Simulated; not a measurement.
The numbers below are computed, except where a source is named.
Initial-state core-level shifts of neutral hassium when its valence configuration changes from [Rn] 5f14 6d6 7s2. Code: a radial shooting solver on a logarithmic mesh with Libxc functionals. Model: scalar-relativistic Kohn-Sham, PBE, spin-unpolarised, spherical densities, finite nucleus; Fermi nuclear charge, rms radius 5.97 fm (estimated from 0.836 A^(1/3) + 0.57 fm). Shifts are changes of the shell-averaged eigenvalues in eV (positive: less bound); the change of the density at the nucleus, which sets a Mossbauer isomer shift, is in e/bohr^3, on a base of 2.821e+07.

| valence | 4s | 5s | 6s | 6p | density at nucleus |
|---|---|---|---|---|---|
| 5f14 6d6 7s1 7p1 | -2.198 | -2.200 | -2.193 | -2.198 | -906 |
| 5f13 6d7 7s1 7p1 | -10.488 | -9.997 | -6.275 | -4.858 | -370 |
| 5f14 6d7 7s1 | +1.350 | +1.348 | +1.359 | +1.215 | -1025 |
| 5f13.5 6d7 7s0.5 7p1 | -5.543 | -5.312 | -3.473 | -2.852 | -1191 |
| 5f13.5 6d6 7s2 7p0.5 | -6.044 | -5.805 | -3.965 | -3.172 | +416 |
| 5f14 6d8 | +2.518 | +2.516 | +2.546 | +2.277 | -1961 |
| 5f13 6d6 7s2 7p1 | -12.207 | -11.704 | -7.960 | -6.355 | +842 |
| 5f13 6d7 7s2 | -8.211 | -7.717 | -4.000 | -2.574 | +584 |
| 5f12 6d8 7s2 | -16.629 | -15.559 | -7.931 | -5.086 | +1178 |

Timing: 10 timed runs behind this needed 0.18 to 0.2 s of wall time each (median 0.19 s), on one thread (processor not recorded).
